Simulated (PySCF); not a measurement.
# `COP(=O)(OC)OC`, C3H9O4P

Molfile (atoms numbered from 1):
```
C3H9O4P
     RDKit          3D

 17 16  0  0  0  0  0  0  0  0999 V2000
    2.3048   -1.1285    0.1383 C   0  0  0  0  0  0  0  0  0  0  0  0
    0.9516   -1.0297   -0.2707 O   0  0  0  0  0  0  0  0  0  0  0  0
   -0.0115    0.0529    0.4106 P   0  0  0  0  0  5  0  0  0  0  0  0
    0.0851    0.1769    1.8803 O   0  0  0  0  0  0  0  0  0  0  0  0
   -1.4419   -0.3599   -0.1770 O   0  0  0  0  0  0  0  0  0  0  0  0
   -2.1722   -1.4239    0.4070 C   0  0  0  0  0  0  0  0  0  0  0  0
    0.3201    1.3717   -0.4327 O   0  0  0  0  0  0  0  0  0  0  0  0
   -0.2056    2.6241   -0.0302 C   0  0  0  0  0  0  0  0  0  0  0  0
    2.9050   -0.3217   -0.3178 H   0  0  0  0  0  0  0  0  0  0  0  0
    2.3879   -1.0737    1.2375 H   0  0  0  0  0  0  0  0  0  0  0  0
    2.6790   -2.1019   -0.2133 H   0  0  0  0  0  0  0  0  0  0  0  0
   -1.7669   -2.3962    0.0761 H   0  0  0  0  0  0  0  0  0  0  0  0
   -3.2133   -1.3291    0.0629 H   0  0  0  0  0  0  0  0  0  0  0  0
   -2.1400   -1.3658    1.5087 H   0  0  0  0  0  0  0  0  0  0  0  0
   -0.1347    2.7474    1.0643 H   0  0  0  0  0  0  0  0  0  0  0  0
    0.3919    3.4022   -0.5290 H   0  0  0  0  0  0  0  0  0  0  0  0
   -1.2600    2.7178   -0.3446 H   0  0  0  0  0  0  0  0  0  0  0  0
  1  2  1  0
  2  3  1  0
  3  4  2  0
  3  5  1  0
  5  6  1  0
  3  7  1  0
  7  8  1  0
  1  9  1  0
  1 10  1  0
  1 11  1  0
  6 12  1  0
  6 13  1  0
  6 14  1  0
  8 15  1  0
  8 16  1  0
  8 17  1  0
M  END
```

Method: PySCF 2.14.0, UKS PBE0/def2-SV(P) four-point reorganisation energy, gas phase. Geometry: PBE0/def2-SV(P).

The conformer changes in this relaxation, which adds to the reorganisation energy.

Question: What is the inner reorganisation energy for hole transfer, with the ionisation energy?

Answer: λ = 0.781 (surface of the oxidised species) + 1.164 (surface of the starting species) = 1.945 eV. The ionisation energy is 10.33 eV vertical and 9.54 eV adiabatic without zero-point energy; at the relaxed geometry of the oxidised species the two energies differ by 8.38 eV. Largest bond changes: P3–O4 1.478 → 1.567 Å, P3–O5 1.601 → 1.543 Å, O2–P3 1.601 → 1.548 Å, C1–O2 1.417 → 1.451 Å, O5–C6 1.417 → 1.449 Å. ⟨S²⟩ of the relaxed oxidised species 0.756.

Time and hardware: the PySCF run behind this (17 atoms in its input) needed 5.4 s of wall time on one thread of Intel Xeon Platinum 8488C, with a peak memory of 0.64 GiB. The host was shared with other jobs, which can slow a run.
